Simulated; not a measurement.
Species: Pb3+. Configuration: [Xe] 4f14 5d10 6s1. Method: Dirac Kohn-Sham, OLYP, spin-unpolarised, spherical densities, finite nucleus; Fermi nuclear charge, rms radius 5.5012 fm; computed with a radial shooting solver on a logarithmic mesh with Libxc functionals.

Unscreened Slater integrals over Kohn-Sham orbitals (eV). Large and small components are both included. Empty in this configuration: 6p1/2.

F0(6s1/2,6s1/2): 11.633
F0(6s1/2,5d5/2): 13.656
G2(6s1/2,5d5/2): 3.0514
F0(6s1/2,5d3/2): 13.745
G2(6s1/2,5d3/2): 2.7990
F0(6s1/2,5p3/2): 14.243
G1(6s1/2,5p3/2): 1.2675
F0(6s1/2,6p1/2): 10.658
G1(6s1/2,6p1/2): 7.1262
F0(5d5/2,5d5/2): 19.083
F2(5d5/2,5d5/2): 10.007
F4(5d5/2,5d5/2): 6.6887
F0(5d5/2,5d3/2): 19.388
F2(5d5/2,5d3/2): 10.159
G2(5d5/2,5d3/2): 10.142
G4(5d5/2,5d3/2): 6.7830
F0(5d5/2,5p3/2): 21.219
F2(5d5/2,5p3/2): 10.798
G1(5d5/2,5p3/2): 13.275
G3(5d5/2,5p3/2): 8.2641
F0(5d5/2,6p1/2): 12.014
G3(5d5/2,6p1/2): 1.6803
F0(5d3/2,5d3/2): 19.711
F2(5d3/2,5d3/2): 10.339
F0(5d3/2,5p3/2): 21.660
F2(5d3/2,5p3/2): 11.153
G1(5d3/2,5p3/2): 13.910
G3(5d3/2,5p3/2): 8.6624
F0(5d3/2,6p1/2): 12.074
G1(5d3/2,6p1/2): 1.8743
F0(5p3/2,5p3/2): 24.410
F2(5p3/2,5p3/2): 13.166
F0(5p3/2,6p1/2): 12.406
G2(5p3/2,6p1/2): 0.78287
F0(6p1/2,6p1/2): 9.9336

Run time: the calculation behind this took 0.18 s of wall time on one thread (processor not recorded).
